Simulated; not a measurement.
Reactions of CH₅AlBClO (`BC[O][AlH][Cl]`).

Program: an electronic-structure code. Geometries: PBE0-D4/def2-TZVP. ΔE: electronic, gas phase. CCSD(T)/CBS adds triple-zeta CCSD(T) − MP2 to the extrapolated MP2 energy (def2 sets, frozen cores). This one scheme is used for every species. DFT in def2-TZVPP. One conformer a species, not always the lowest. Close contacts that the SMILES don't draw, and that count in the energies: Cl···Al 2.60 Å in `O[B]([AlH2])CCl`; O···B 1.68 Å in `BCO`.

```tsv
reaction	CCSD(T)/CBS(def2) (kcal/mol)
`BC[O][AlH][Cl]` → `O[B]([AlH2])CCl`	35.6
`BC[O][AlH][Cl]` + `CCN` → `BNCC` + `C[O][AlH][Cl]`	-37.7
`BC[O][AlH][Cl]` + `N[SiH2]F` → `BN[SiH2]F` + `C[O][AlH][Cl]`	-31.5
`BC[O][AlH][Cl]` + `N=CO` → `BN=CO` + `C[O][AlH][Cl]`	?
`BC[O][AlH][Cl]` + HCl → `[Cl][AlH][Cl]` + `BCO`	-5.9
`BC[O][AlH][Cl]` + `B[NH][AlH2]` → `BC[N](B)[AlH2]` + `[OH][AlH][Cl]`	?
```

(1) Fill in the missing values. (Estimate.)

Largest T1 diagnostic: 0.015, for `BN=CO`.

## Answers

(1) The calculation gave: `BC[O][AlH][Cl]` + `N=CO` → `BN=CO` + `C[O][AlH][Cl]`: -24.9 kcal/mol; `BC[O][AlH][Cl]` + `B[NH][AlH2]` → `BC[N](B)[AlH2]` + `[OH][AlH][Cl]`: -5.2 kcal/mol.

Wall times of runs on species here (2 to 13 atoms): PBE0-D4/def2-TZVPP single point (15 runs), 0.2 to 3.5 s each; PBE0-D4/def2-TZVP vibrational analysis (13 runs), 1.5 s to 3 min each. They ran on 2 to 4 threads of various Arm Neoverse and Intel Xeon processors (where recorded). Some hosts were shared, so the times are rough. The program was a development build.
